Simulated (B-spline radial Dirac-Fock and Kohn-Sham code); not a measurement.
Hs⁴⁺ 5p3/2: cross section and angular parameters

System: the Hs⁴⁺ ion in the configuration [Rn] 5f14 6d4 (predicted ground configuration); threshold 431.9 eV (orbital energy of the model). Level of theory: Dirac-Hartree-Slater photoionisation with a Latter tail; cross sections with all multipoles, angular parameters from the dipole term and its interference with E2; a B-spline atomic structure program.

For linearly polarised light dσ/dΩ = σ/(4π) [1 + β P₂(cos θ) + (δ + γ cos²θ) sin θ cos φ], with θ from the polarisation vector and φ the angle between the beam and the projection of the electron momentum on the plane normal to the polarisation.

```
hν (eV)  σ (kb)       β       γ       δ
    490     178  -0.795  -0.128   0.062
    491     177  -0.792  -0.130   0.063
    502     173  -0.756  -0.145   0.068
    504     173  -0.750  -0.147   0.069
    528     165  -0.675  -0.169   0.078
    567       ?       ?       ?       ?
    803     104   0.027   0.023   0.090
   1000    80.6   0.335   0.189   0.071
   1050    75.9   0.396   0.222   0.066
   1390    52.5   0.702   0.362   0.037
   1820    35.9   0.936   0.402   0.014
   2000    31.2   1.008   0.397   0.007
   2840    17.7   1.232   0.302  -0.009
 2984.4    16.3   1.259   0.281  -0.011
   4000    9.88   1.402   0.143  -0.012
   4500    8.02   1.452   0.088  -0.010
   5180    6.20   1.506   0.030  -0.006
   5740    5.11   1.541  -0.005  -0.003
   6560    3.95   1.584  -0.035   0.003
 9251.7    1.98   1.675  -0.009   0.021
  12000    1.15   1.727   0.135   0.036
  15000   0.699   1.760   0.361   0.048
```

Q: Give the values at 567 eV.

A: σ = 152 kb, β = -0.557, γ = -0.178, δ = 0.089.

Values without a named source are computed, but for edge energies of neutral atoms, which are taken from tables.
